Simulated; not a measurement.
Values are calculated unless marked as measured or tabulated.
Isoelectronic series with 89 electrons, all held in the configuration [Rn] 6d1 7s2, which need not be the ground one along the series. Code: a radial shooting solver on a logarithmic mesh with Libxc functionals. Model: scalar-relativistic Kohn-Sham, PBE, spin-polarised, spherical densities, finite nucleus; open shells are filled with parallel spins first (spin-orbit coupling, left out, can overturn this in heavy ions); Fermi nuclear charge, rms radius of each element as measured or else 0.836 A^(1/3) + 0.57 fm. Total energies (hartree) and orbital eigenvalues (eV) (* marks an orbital that is empty in some or all of the ions):

ion    E (hartree)   6d down*      6d up    7s down      7s up    6p down
Ac     -25691.4777    -2.0101    -2.4456    -3.7195    -4.1077   -19.9472
Es10+  -33759.9709  -133.5702  -134.5599  -112.0109  -112.6344  -182.8287
Rf15+  -38372.1709  -237.1167  -238.2821  -198.2237  -198.9439  -303.0560
Mt20+  -43417.3930  -362.5131  -363.8427  -304.4332  -305.2573  -446.5914
Fl25+  -48942.7825  -509.0114  -510.4994  -431.1215  -432.0604  -613.0718

Estimate the row of Pu5+.

Answer. E (hartree) -29542.0063; 6d down* -53.4645; 6d up -54.2505; 7s down -46.1610; 7s up -46.6888; 6p down -87.0327.

Timing: 6 timed runs behind this took 0.32 to 0.36 s of wall time each (median 0.34 s), on one thread (processor not recorded).
